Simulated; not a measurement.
Saddle point of CH$_{5}$BFNO, closed shell (CH₅BFNO ([CH3][O][B]([NH2])[F]) → BNHF ([NH][B][F]) + CH₄O ([CH3][OH]) (still joined by a long B–O bond); bonds formed: O2–H5; bonds broken: N4–H5; bonds weakened to dative contacts: B1–O2), PBE0-D4/def2-TZVP structure:

B1  (-0.950, 0.594, -0.335)
O2  (-0.247, -0.623, 0.303)
C3  (1.010, -0.434, 0.957)
N4  (-0.902, 0.233, -1.622)
H5  (-0.224, -0.831, -0.774)
F6  (-1.328, 1.539, 0.516)
H7  (1.401, -1.410, 1.236)
H8  (0.838, 0.166, 1.850)
H9  (1.710, 0.079, 0.292)
H10  (-1.307, 0.687, -2.421)
(Å)

Energies are electronic, without zero-point energy. Barriers and step energies count from the start structure reached by relaxing down the imaginary mode; all methods use the PBE0-D4 structures, on which another method's saddle can fall below an end. Basis: def2-TZVPP, with def2-QZVPP for the basis limit; cores frozen in the correlated methods. B3LYP uses VWN-RPA correlation. Extrapolation: Hartree–Fock as exp(−7.88 √X), correlation as X^−2.97.

```json
{"method": "SPW92", "barrier (kcal/mol)": "60.12", "step energy (kcal/mol)": "61.77"}
{"method": "PBE-D4", "barrier (kcal/mol)": "62.70", "step energy (kcal/mol)": "61.72"}
{"method": "BLYP-D4", "barrier (kcal/mol)": "64.58", "step energy (kcal/mol)": "61.60"}
{"method": "r2SCAN-D4", "barrier (kcal/mol)": "?", "step energy (kcal/mol)": "64.70"}
{"method": "B97M-V", "barrier (kcal/mol)": "69.96", "step energy (kcal/mol)": "65.36"}
{"method": "PBE0-D4", "barrier (kcal/mol)": "67.58", "step energy (kcal/mol)": "65.23"}
{"method": "B3LYP-D4", "barrier (kcal/mol)": "68.44", "step energy (kcal/mol)": "64.63"}
{"method": "r2SCAN0-D4", "barrier (kcal/mol)": "?", "step energy (kcal/mol)": "66.87"}
{"method": "BHLYP-D4", "barrier (kcal/mol)": "74.03", "step energy (kcal/mol)": "68.42"}
{"method": "CAM-B3LYP-D4", "barrier (kcal/mol)": "69.71", "step energy (kcal/mol)": "65.98"}
{"method": "wB97X-V", "barrier (kcal/mol)": "69.70", "step energy (kcal/mol)": "66.01"}
{"method": "wB97M-V", "barrier (kcal/mol)": "?", "step energy (kcal/mol)": "64.50"}
{"method": "B2PLYP", "barrier (kcal/mol)": "68.69", "step energy (kcal/mol)": "64.78"}
{"method": "PBE-QIDH", "barrier (kcal/mol)": "69.76", "step energy (kcal/mol)": "66.58"}
{"method": "RPA on PBE", "barrier (kcal/mol)": "67.41", "step energy (kcal/mol)": "63.29"}
{"method": "HF", "barrier (kcal/mol)": "82.38", "step energy (kcal/mol)": "72.89"}
{"method": "MP2", "barrier (kcal/mol)": "67.34", "step energy (kcal/mol)": "64.16"}
{"method": "CCSD", "barrier (kcal/mol)": "71.14", "step energy (kcal/mol)": "66.03"}
{"method": "CCSD(T)", "barrier (kcal/mol)": "68.61", "step energy (kcal/mol)": "64.39"}
```

Q: Fill in the withheld barriers. (Judge from chemistry; the value comes from the calculation.)

A: Computed: r2SCAN-D4 67.11; wB97M-V 68.36; r2SCAN0-D4 70.15 kcal/mol. Each is the energy of the saddle less that of the start structure, by the same method.

For comparison, the barrier by CCSD(T) at an estimated basis limit (MP2 extrapolated from triple and quadruple zeta, plus CCSD(T) − MP2 in triple zeta) is 68.70 kcal/mol.

T1 diagnostic: at most 0.014.

Labels in which every atom is bracketed show which atoms are joined, not bond orders.

For scale, one of the runs: CCSD(T)/def2-TZVPP, 225 basis functions, launched by `dft run in.yaml --threads 4 --pin off --events-out ev --progress --plain --max-ram 9574MiB`. Hardware: 4 CPU threads of an Arm Neoverse V1, shared host. Wall time 90 s; peak host memory 4 GiB.
